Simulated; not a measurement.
Effect of the nuclear size on the rutherfordium ion Rf+, [Rn] 5f14 6d1 7s2. Method: Dirac Kohn-Sham, BLYP, spin-unpolarised, spherical densities, finite nucleus; open shells are shared between the two j in proportion to 2j + 1; Fermi nuclear charge, rms radius 5.95 fm; computed with a radial shooting solver on a logarithmic mesh with Libxc functionals. The rms radius is varied about that value; shifts are against it.

| rms radius (fm) | total energy shift (eV) | density at nucleus (e/bohr^3) | 1s1/2 shift (meV) | 2s1/2 shift (meV) | 6s1/2 shift (meV) | 6p1/2 shift (meV) | 7s1/2 shift (meV) | 6d5/2 shift (meV) | 7p1/2 (empty) shift (meV) |
|---|---|---|---|---|---|---|---|---|---|
| 4.834 | -420 | 2.016e+07 | -155000 | -30000 | -112 | -3.89 | -9.76 | 6.15 | 1.95 |
| 5.727 | -86.5 | 1.771e+07 | -32000 | -6180 | -23.0 | -0.813 | -2.01 | 1.27 | 0.402 |
| 5.9532 | 0 | 1.719e+07 | 0.000 | 0.000 | 0.000 | 0.000 | 0.000 | 0.000 | 0.000 |
| 6.364 | 159 | 1.634e+07 | 58900 | 11400 | 42.3 | 1.51 | 3.69 | -2.33 | -0.737 |
| 7.0069 | 413 | 1.518e+07 | 153000 | 29500 | 110 | 3.96 | 9.58 | -6.05 | -1.91 |

Slopes of the eigenvalues against <r^2> in GHz/fm^2, as finite differences over the two radii next to the reference (eigenvalue slopes, not the field-shift constants of lines): 1s1/2 2850000, 2s1/2 551000, 6s1/2 2050, 6p1/2 72.9, 7s1/2 179, 6d5/2 -113, 7p1/2 (empty) -35.8.

Time and hardware: 5 timed runs behind this took 0.24 s of wall time each, on one thread (processor not recorded).
